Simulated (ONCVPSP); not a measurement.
## PBEsol ONCV dataset for copper (Cu), scalar-relativistic all-electron reference.

The input file (ONCVPSP 4.0.1):

```
# ATOM AND REFERENCE CONFIGURATION
# atsym  z   nc   nv     iexc    psfile
  Cu 29.00    3    4  -116133      upf
#
#   n    l    f
    1    0    2.00
    2    0    2.00
    2    1    6.00
    3    0    2.00
    3    1    6.00
    3    2   10.00
    4    0    1.00
#
# PSEUDOPOTENTIAL AND OPTIMIZATION
# lmax
    2
#
#   l,   rc,      ep,       ncon, nbas, qcut
    0    1.35    0.00    3    6   11.60
    1    0.95    0.00    3    7   15.60
    2    1.60    0.00    3    8    7.90
#
# LOCAL POTENTIAL
# lloc, lpopt,  rc(5),   dvloc0
    4    3    0.85    0.00
#
# VANDERBILT-KLEINMAN-BYLANDER PROJECTORs
# l, nproj, debl
    0    2    3.80
    1    2    0.60
    2    2    2.30
#
# MODEL CORE CHARGE
# icmod, fcfact, rcfact
    3    1.50    1.15
#
# LOG DERIVATIVE ANALYSIS
# epsh1, epsh2, depsh
   -6.00    5.00    0.04
#
# OUTPUT GRID
# rlmax, drl
    6.00    0.01
#
# TEST CONFIGURATIONS
# ncnf
    4
# nvcnf
#   n    l    f
    4
    3    0    2.00
    3    1    6.00
    3    2   10.00
    4    0    0.00
#
    4
    3    0    2.00
    3    1    6.00
    3    2    9.00
    4    0    0.00
#
    4
    3    0    2.00
    3    1    6.00
    3    2    8.00
    4    0    0.00
#
    4
    3    0    2.00
    3    1    5.00
    3    2   10.00
    4    0    1.00
#
```

Command:

```bash
oncvpsp.x < Cu.dat > Cu.out
```

Resulting log (shortened: citation, most of the input echo, consistency checks and plot data are left out):

```
ONCVPSP  (Optimized Norm-Conservinng Vanderbilt PSeudopotential)
scalar-relativistic version 4.0.1

#   n    l    f        energy (Ha)
    1    0    2.00    -3.2497347E+02
    2    0    2.00    -3.9007500E+01
    2    1    6.00    -3.3677990E+01
    3    0    2.00    -4.2042910E+00
    3    1    6.00    -2.6459231E+00
    3    2   10.00    -1.8594224E-01
    4    0    1.00    -1.6936025E-01

Reference configufation results
  iterations    41
  all-electron total energy (Ha)   -1.65349048D+03

Begin loop to  construct optimized pseudo wave functions
and semi-local pseudopoentials for all angular momenta

Calculating optimized projector #   1

 for l=   0

    Fraction of norm inside rc  0.975457
    Optimizing pswf for qcut=  11.61 a_B^-1,  ecut=  67.43 Ha
    Residual kinetic energy error=  5.40D-08 Ha

    Energy error per electron        Cutoff
         Ha          eV             Ha
         0.01000     0.27211       12.70
         0.00100     0.02721       30.25
         0.00010     0.00272       38.98
         0.00001     0.00027       45.23

Calculating optimized projector #   2

 for l=   0

    Fraction of norm inside rc  0.049274
    Optimizing pswf for qcut=  11.61 a_B^-1,  ecut=  67.43 Ha
    Residual kinetic energy error=  1.56D-09 Ha

    Energy error per electron        Cutoff
         Ha          eV             Ha
         0.01000     0.27211        8.80
         0.00100     0.02721       24.95
         0.00010     0.00272       37.99
         0.00001     0.00027       46.79

WARNING wellstate: negative energy specified for n= 4 l=  1
WARNING scattering state with energy  0.25000000
WARNING will be used for the first projector

   Wellstate for l =  1  n =  4
     eigenvalue =   0.2500
     asymptotic potential =   0.7500
     half-point radius =  3.5363

Calculating optimized projector #   1

 for l=   1

    Fraction of norm inside rc  0.775420
    Optimizing pswf for qcut=  15.60 a_B^-1,  ecut= 121.73 Ha
    Residual kinetic energy error=  1.08D-07 Ha

    Energy error per electron        Cutoff
         Ha          eV             Ha
         0.01000     0.27211       34.27
         0.00100     0.02721       43.72
         0.00010     0.00272       79.43
         0.00001     0.00027       96.24

Calculating optimized projector #   2

 for l=   1

    Fraction of norm inside rc  0.033603
    Optimizing pswf for qcut=  15.60 a_B^-1,  ecut= 121.73 Ha
    Residual kinetic energy error=  1.01D-08 Ha

    Energy error per electron        Cutoff
         Ha          eV             Ha
         0.01000     0.27211       24.99
         0.00100     0.02721       35.06
         0.00010     0.00272       44.92
         0.00001     0.00027       83.43

   Wellstate for l =  2  n =  5
     eigenvalue =   2.1141
     asymptotic potential =   2.6141
     half-point radius =  3.5177

Calculating optimized projector #   1

 for l=   2

    Fraction of norm inside rc  0.843075
    Optimizing pswf for qcut=   7.89 a_B^-1,  ecut=  31.12 Ha
    Residual kinetic energy error=  4.22D-04 Ha

    Energy error per electron        Cutoff
         Ha          eV             Ha
         0.01000     0.27211       25.25
         0.00100     0.02721       29.65
         0.00010     0.00272       93.98

Calculating optimized projector #   2

 for l=   2

    Fraction of norm inside rc  0.127408
    Optimizing pswf for qcut=   7.89 a_B^-1,  ecut=  31.12 Ha
    Residual kinetic energy error=  1.84D-03 Ha

    Energy error per electron        Cutoff
         Ha          eV             Ha
         0.01000     0.27211       26.95
         0.00100     0.02721       35.43
         0.00010     0.00272      122.18
         0.00001     0.00027      200.90

Construct Vanderbilt / Kleinmman-Bylander projectors

B matrix Hermiticity error, ll=   0
   1   2    4.1917E-04

  Orthonormal projector coefficients  1.0600E+01  2.5011E+00

B matrix Hermiticity error, ll=   1
   1   2    3.4469E-04

  Orthonormal projector coefficients  2.7633E+00 -2.9892E-01

B matrix Hermiticity error, ll=   2
   1   2   -2.2122E-04

  Orthonormal projector coefficients -5.2066E+00 -3.1116E+00

Model core correction analysis
  based on d2Exc/dn_idn_j

d2excae - all-electron derivatives

   -4.240909D-02   -3.944669D-02   -2.751166D-02   -1.532318D-03
   -3.944685D-02   -3.792420D-02   -2.718616D-02   -1.868360D-03
   -2.751200D-02   -2.718637D-02   -2.463616D-02   -7.531538D-03
   -1.532249D-03   -1.868159D-03   -7.528075D-03   -3.748604D-02

d2excps - pseudofunction derivatives with no core correction

   -5.822525D-02   -4.645655D-02   -2.229855D-02   -2.439685D-03
   -4.645761D-02   -4.383716D-02   -2.426994D-02   -2.232328D-03
   -2.229865D-02   -2.427013D-02   -2.558812D-02   -7.256381D-03
   -2.440290D-03   -2.232168D-03   -7.252930D-03   -3.746510D-02

rms 2nd derivative error    5.348704E-03

rmatch, rhocmatch    0.3738   52.5645

Teter function model core charge with specified parameters

d2excps - pseudofunction derivatives with core correction

   -5.125370D-02   -4.485497D-02   -2.221240D-02   -2.094064D-03
   -4.485526D-02   -4.285532D-02   -2.416480D-02   -2.157108D-03
   -2.221262D-02   -2.416499D-02   -2.557111D-02   -7.252903D-03
   -2.094051D-03   -2.156940D-03   -7.249452D-03   -3.744789D-02

rms 2nd derivative error    3.851097E-03

Pseudoatom total energy -183.690456

Diagnostic tests using Vanderbilt-Kleinman-Bylander pseudopotentials
  1 or more projectors used as specified by nproj input data

   l    rcore       rmatch      e in        delta e   norm test  slope test

   0   1.3525947   1.3936624  -4.2042910   0.0000073   1.0002444   1.0002162
   0   1.3525947   1.3936624  -0.1693602   0.0000037   1.0000341   1.0000233

   1   0.9503571   0.9792120  -2.6459231  -0.0000243   1.0002161   1.0002575
   1   0.9503571   0.9792120   0.2500000   0.0000198   1.0004487   1.0004487

   2   1.6088262   1.6576736  -0.1859422  -0.0001662   0.9998971   0.9996340
   2   1.6088262   1.6576736   2.1140578  -0.0006213   1.0003084   1.0003084

 Testing for bound ghosts
   n   l    E NL Schr. Eq   E Basis Diag.   E Cutoff

   1   0       -4.204284       -4.204274     70.51
   2   0       -0.169357       -0.051971     70.51

   2   1       -2.645947       -2.645275    246.51

   3   2       -0.186108       -0.184194    133.24

 Testing for highly-localized positive-energy ghosts
       l    <radius>/rc     E Basis Diag.   E Cutoff

Test configuration 0

   n   l     f        eae           eps        diff
   1   0  2.0000 -324.97347039
   2   0  2.0000  -39.00749990
   2   1  6.0000  -33.67798976
   3   0  2.0000   -4.20429104   -4.20428379    7.25D-06
   3   1  6.0000   -2.64592314   -2.64594745   -2.43D-05
   3   2 10.0000   -0.18594224   -0.18610842   -1.66D-04
   4   0  1.0000   -0.16936025   -0.16935659    3.66D-06

    Total energies and differences
      AE_ref= -1.65349048D+03  AE_tst= -1.65349048D+03  dif=  0.00D+00
      PS_ref= -1.83690456D+02  PS_tst= -1.83690456D+02  dif= -2.84D-14
      PSP excitation error=  2.84D-14

Test configuration 1

   n   l     f        eae           eps        diff
   1   0  2.0000 -325.28907822
   2   0  2.0000  -39.31314948
   2   1  6.0000  -33.98450218
   3   0  2.0000   -4.51954537   -4.52061652   -1.07D-03
   3   1  6.0000   -2.96243084   -2.96250716   -7.63D-05
   3   2 10.0000   -0.50135177   -0.50297385   -1.62D-03

    Total energies and differences
      AE_ref= -1.65349048D+03  AE_tst= -1.65319260D+03  dif=  2.98D-01
      PS_ref= -1.83690456D+02  PS_tst= -1.83393096D+02  dif=  2.97D-01
      PSP excitation error=  5.18D-04

Test configuration 2

   n   l     f        eae           eps        diff
   1   0  2.0000 -325.91458699
   2   0  2.0000  -39.95090070
   2   1  6.0000  -34.62084051
   3   0  2.0000   -5.14282741   -5.13997238    2.86D-03
   3   1  6.0000   -3.58067272   -3.57818558    2.49D-03
   3   2  9.0000   -1.08797326   -1.08356827    4.40D-03

    Total energies and differences
      AE_ref= -1.65349048D+03  AE_tst= -1.65240935D+03  dif=  1.08D+00
      PS_ref= -1.83690456D+02  PS_tst= -1.82610056D+02  dif=  1.08D+00
      PSP excitation error=  7.33D-04

Test configuration 3

psatom: WARNING lschvkbb convergence error n,l,iter=   3   2   3
ea(ii),et,emin,emax -1.861084E-01 -2.047193E-01 -2.047193E-01 -2.047193E-01
run_config: WARNING for fully non-local PS atom, stg. 1
 WARNING no output for configuration 4

Test configuration 4

   n   l     f        eae           eps        diff
   1   0  2.0000 -325.71695235
   2   0  2.0000  -39.62705993
   2   1  6.0000  -34.31102913
   3   0  2.0000   -4.78457076   -4.83688884   -5.23D-02
   3   1  5.0000   -3.22137478   -3.25951504   -3.81D-02
   3   2 10.0000   -0.72403713   -0.72269179    1.35D-03
   4   0  1.0000   -0.50284285   -0.50374998   -9.07D-04

    Total energies and differences
      AE_ref= -1.65349048D+03  AE_tst= -1.65057252D+03  dif=  2.92D+00
      PS_ref= -1.83690456D+02  PS_tst= -1.80752804D+02  dif=  2.94D+00
      PSP excitation error= -1.97D-02
```

The run took about 3.1 s on one core of a shared server CPU.
